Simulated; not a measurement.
Reaction (ligand exchange at the Si–N bond): `[SiH3][SiH2][NH][GeH3]` + `BNC` → `BN(C)[SiH2][SiH3]` + `[NH2][GeH3]`

Gas-phase electronic energies from the program, PBE0-D4/def2-TZVP geometries. CBS: MP2 limit from def2 TZ/QZ plus the TZ coupled-cluster correction, frozen cores. DFT in def2-TZVPP. For Ge outer-core shells are correlated without core-valence functions, which leaves a few kJ/mol of doubt a bond. Scalar relativity is left out up to krypton. One conformer a species, not always the lowest.

```tsv
species	r2SCANh energy (Eh)
`[SiH3][SiH2][NH][GeH3]`	-2716.09959
`BNC`	-121.30441
`BN(C)[SiH2][SiH3]`	-702.66539
`[NH2][GeH3]`	-2134.73122
```

Work out ΔE.

ΔE = (-702.66539) + (-2134.73122) − (-2716.09959) − (-121.30441) = 0.00739 Eh = +19.4 kJ/mol. CCSD(T)/CBS gives +16.8 kJ/mol.

What do rigid-rotor, harmonic-oscillator terms from PBE0-D4/def2-TZVP frequencies (298.15 K, 1 bar) make of the CCSD(T)/CBS value? (Estimate.)

Computed: ΔZPE = -1.0 kJ/mol, ΔH = +14.9 kJ/mol, ΔS = -20 J/(mol·K), ΔG = +21.0 kJ/mol. Modes under 50 cm⁻¹ make the entropy rough.

Largest T1 diagnostic among the species: 0.013.

Leaving LDA and LC-ωPBE aside and taking each functional with its dispersion term where it has one, the values, not all of them listed here, spread over 6.2 kJ/mol, from revPBE-D4 to BHLYP-D4. LDA lies −4.1 kJ/mol from PBE without D4. The D4 term adds −4.7 kJ/mol with B3LYP and −2.5 kJ/mol with PBE0; it sums over pairs of atoms, weighted by their polarisabilities, and B3LYP, whose exchange is more repulsive, gets the larger term.

B3LYP here is the variant with VWN-RPA as its local correlation; programs differ in this.

Wall-clock times of runs on species here (7 to 15 atoms): revPBE-D4/def2-TZVPP single point (4 runs), 0.75 to 3.2 s each; PBE0-D4/def2-TZVPP single point (4 runs), 0.85 to 4.6 s each; PBE0-D4/def2-TZVP relaxation (4 runs), 4.7 to 34 s each; PBE0-D4/def2-TZVP vibrational analysis (4 runs), 28 s to 4.5 min each. They ran on 2 to 4 threads of various AMD EPYC and Arm Neoverse processors (where recorded). Some hosts were shared with other jobs. The program was a development build.
